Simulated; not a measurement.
Values are calculated unless marked as measured or tabulated.
Cu4+, configuration [Ne] 3s1 3p6 3d7 4p1 (not the ground configuration).

Code: a radial shooting solver on a logarithmic mesh with Libxc functionals. Model: scalar-relativistic Kohn-Sham, SCAN, spin-polarised, spherical densities, finite nucleus; open shells are filled with parallel spins first; meta-GGA in the generalised Kohn-Sham scheme; Fermi nuclear charge, rms radius 3.8823 fm.

Energy parts (hartree):
total: -1645.16555
kinetic: 1669.84188
electron-nucleus: -3887.56685
Hartree: 637.66812
exchange-correlation: -65.10869

Orbitals (lengths in bohr, moments of r in powers of bohr; r(max) is where P^2 peaks; r(90%) holds 90 % of the orbital's charge):
\begin{tabular}{lrrrrrr}
orbital & occ. & eigenvalue (hartree) & <1/r> & r(90%) & <r> & r(max) \\ \hline
1s up & 1 & -329.5784 & 29.15 & 0.0931 & 0.05214 & 0.03412 \\
1s down & 1 & -329.5414 & 29.15 & 0.0931 & 0.05214 & 0.03412 \\
2s up & 1 & -42.74592 & 6.342 & 0.364 & 0.2349 & 0.1963 \\
2s down & 1 & -42.61533 & 6.351 & 0.363 & 0.2345 & 0.1963 \\
2p up & 3 & -37.26542 & 6.208 & 0.338 & 0.2065 & 0.1583 \\
2p down & 3 & -37.15173 & 6.217 & 0.337 & 0.2061 & 0.1582 \\
3s up & 1 & -7.49112 & 2.064 & 1.02 & 0.6885 & 0.6058 \\
3p up & 3 & -5.82937 & 1.930 & 1.08 & 0.7107 & 0.6086 \\
3p down & 3 & -5.51497 & 1.905 & 1.10 & 0.7192 & 0.6126 \\
3d up & 5 & -3.15169 & 1.661 & 1.24 & 0.7603 & 0.5661 \\
3d down & 2 & -2.87096 & 1.632 & 1.28 & 0.7795 & 0.5705 \\
4p up & 1 & -1.57319 & 0.6407 & 2.97 & 2.050 & 1.853 \\
\end{tabular}

The highest occupied level is 4p up at -42.809 eV. Spin moment in Bohr magnetons: 5. The density falls to 0.001 e/bohr^3 at r = 3.22 bohr. The electron density at the nucleus is 2.225e+04 e/bohr^3 (large components only). The spin density at the nucleus is 151.4 e/bohr^3 (1s 1.3, 2s -2.4, 3s 152.5). Summed over all electrons, <r^2> = 14.37 bohr^2, which gives a Langevin (diamagnetic) susceptibility term of -11.4 x 10^-6 cm^3/mol.

Empty levels of this run are not shown, since the potential may be unsettled where no density lies.

Timing: the run behind this took 0.21 s on one thread (processor not recorded).
